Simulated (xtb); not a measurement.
H₃Si₂, charge +1, singlet, from a rough starting geometry (a state made from the parent by changing its charge).

xtb was given this input:
```
$ xtb mol.xyz --gfn 2 --chrg 1 --opt vtight --json

# file mol.xyz
5

Si     2.19961082    -0.01497384    -0.03172855
Si    -0.23671464    -0.01592136    -0.04339663
H     -0.62160543     1.40911598    -0.20799753
H     -0.64295725    -0.41357158     1.32120831
H     -0.71485121    -0.93587152    -1.06988625
```

Question: Estimate the HOMO-LUMO gap that xtb with GFN2-xTB returns for this input.

Answer: 1.44 eV

Question: Predict the total energy at the end of the optimisation from GFN2-xTB.

Answer: -4.495306 Ha
